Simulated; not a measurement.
The numbers below are computed, except where a source is named.
No+, configuration [Hg] 5f14 7s2 6p(up 2.5, down 2.5) (fractional occupations, a model configuration). Level of theory: scalar-relativistic Kohn-Sham, r2SCAN, spin-polarised, spherical densities, finite nucleus; meta-GGA in the generalised Kohn-Sham scheme; Fermi nuclear charge, rms radius 5.9 fm (estimated from 0.836 A^(1/3) + 0.57 fm) (a radial shooting solver on a logarithmic mesh with Libxc functionals).

Unscreened Slater integrals over Kohn-Sham orbitals (hartree). They are taken over the spin-up orbitals.

integral      value
F0(7s,7s)   0.27620
F0(7s,5f)   0.35016
G3(7s,5f)  0.017689
F0(7s,6p)   0.33757
G1(7s,6p)  0.035880
F0(7s,6s)   0.34591
G0(7s,6s)  0.012959
F0(5f,5f)   0.88744
F2(5f,5f)   0.43694
F4(5f,5f)   0.28472
F6(5f,5f)   0.20895
F0(5f,6p)   0.67460
F2(5f,6p)   0.28628
G2(5f,6p)   0.17845
G4(5f,6p)   0.13230
F0(5f,6s)   0.79610
G3(5f,6s)   0.23846
F0(6p,6p)   0.58805
F2(6p,6p)   0.32053
F0(6p,6s)   0.64991
G1(6p,6s)   0.39178
F0(6s,6s)   0.74665

Derived for the open shells (J is the average intra-shell exchange parameter used in DFT+U). 6p: J = F2/5 = 0.06411 hartree.

Cost: the run behind this took 0.45 s of wall time on one thread of Arm Neoverse N1. The host was shared with other jobs.
